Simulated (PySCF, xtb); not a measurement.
Al(H)2(F)(OH2) (AlFH₄O), SMILES O.[F][AlH2] (of its parts, which are bonded in the computed structure), neutral, multiplicity 1.

GFN2-xTB (xtb) at its own geometry gives an orbital gap of 6.63 eV and a dipole moment of 5.99 D.

The structure is a stationary point at PBE0-D3(BJ)/def2-TZVP.

Task: What does HF/def2-TZVPD (PySCF) give? (Estimate from the structure and the level; the computed values follow.)

Result: gap 11.96 eV (levels -11.07 and 0.89 eV), dipole 4.48 D.
